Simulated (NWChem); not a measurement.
```json
[
 {"": "A", "SMILES": "[Cl][Sr][Br]", "formula": "SrBrCl", "geometry optimised at": "PBE0/def2-SVP"},
 {"": "B", "SMILES": "[SiH3]O[Te]I", "formula": "SiH3TeOI", "geometry optimised at": "PBE0/def2-SVP"},
 {"": "C", "SMILES": "[O]([Be][I])[SiH3]", "formula": "BeSiH3OI", "geometry optimised at": "PBE0/def2-SVP"},
 {"": "D", "SMILES": "[SiH3][O][Mg][I]", "formula": "MgSiH3OI", "geometry optimised at": "PBE0/def2-SVP"}
]
```

Rank by lowest singlet excitation energy, lowest first, as NWChem gives it at PBE/def2-SVPD, TDA; def2 core potentials past Kr. Flexible species stand in one conformer each, which need not be the lowest.

B (1.96 eV), A (3.52 eV), D (4.24 eV), C (5.45 eV)
